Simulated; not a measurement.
A CCSD(T) single point on C$_{2}$H$_{3}$ClSSi (`Cl[SiH2]C1=CS1`).

```yaml
crystal:
  periodic: [false, false, false]
  atoms:
    - {symbol: Cl, position_ang: [-2.379967, 0.898971, 0.713185]}
    - {symbol: Si, position_ang: [-0.453784, 1.166474, 0.070273]}
    - {symbol: C, position_ang: [0.351076, -0.461714, -0.088641]}
    - {symbol: C, position_ang: [0.538815, -1.728339, -0.069832]}
    - {symbol: S, position_ang: [2.087494, -1.027114, -0.617245]}
    - {symbol: H, position_ang: [0.284985, 1.973530, 1.064655]}
    - {symbol: H, position_ang: [-0.468029, 1.827454, -1.252156]}
    - {symbol: H, position_ang: [0.131409, -2.706162, 0.124161]}
basis:
  gaussian: {orbitals: def2-TZVPP}
correlation: {method: ccsd_t}
output: {orbitals: {seedname: orbitals}}
```

```sh
$ dft run in.yaml --threads 4 --pin off --events-out ev --progress --plain
```

Output of the program, abridged:

```
Functional definition: HF
1351 factors; integrals over basis functions are off by at most 9.7e-4 eV
mean field evaluation 1: about -33289.9849 eV, gradient 2.4e1 eV
mean field evaluation 2: about -33290.3494 eV, gradient 2.4e1 eV
mean field evaluation 4: about -33292.3413 eV, gradient 3.4e0 eV
mean field evaluation 8: about -33292.3828 eV, gradient 3.0e-1 eV
mean field -33292.38334644 eV, -1223.4725215938 hartree, gradient 3.6e-6 eV, S^2 0.000000; 1 other end points of the search recorded, 0 dependent functions left out; unrestricted orbitals would lower it
17 core orbitals not correlated: weight in the atoms' cores, before any rotation towards them, 1.000 or more for the frozen orbitals, at most 0.000 for the correlated occupied ones
reference -33292.38334644 eV, -1223.4725215938 hartree; 14, 14 occupied and 199, 199 virtual orbitals, 1351 factors
second order -21.41704395 eV of doubles, -0.00000000 eV of singles
cycle   1  -21.91911728 eV  change   -5.0e-1 eV  update   1.1e-1
cycle   2  -22.54591495 eV  change   -6.3e-1 eV  update   3.5e-2
cycle   3  -22.67685165 eV  change   -1.3e-1 eV  update   1.6e-2
cycle   4  -22.66991841 eV  change    6.9e-3 eV  update   4.5e-3
cycle   5  -22.67042379 eV  change   -5.1e-4 eV  update   2.1e-3
cycle   6  -22.67117808 eV  change   -7.5e-4 eV  update   5.6e-4
cycle   7  -22.67106931 eV  change    1.1e-4 eV  update   2.4e-4
cycle   8  -22.67111121 eV  change   -4.2e-5 eV  update   1.0e-4
cycle   9  -22.67112972 eV  change   -1.9e-5 eV  update   5.5e-5
cycle  10  -22.67109827 eV  change    3.1e-5 eV  update   3.1e-5
perturbative correction -1.16863303 eV, -0.0429464718 hartree
Total energy: -33316.22307774 eV, -1224.3486155600 hartree
```

It took 86 s on 4 threads of a server CPU on a shared host, with 3.6 GiB of host memory at the peak.

The correlation energy is -23.840 eV, 4.9 % of it from (T); the T1 diagnostic reads 0.0118.
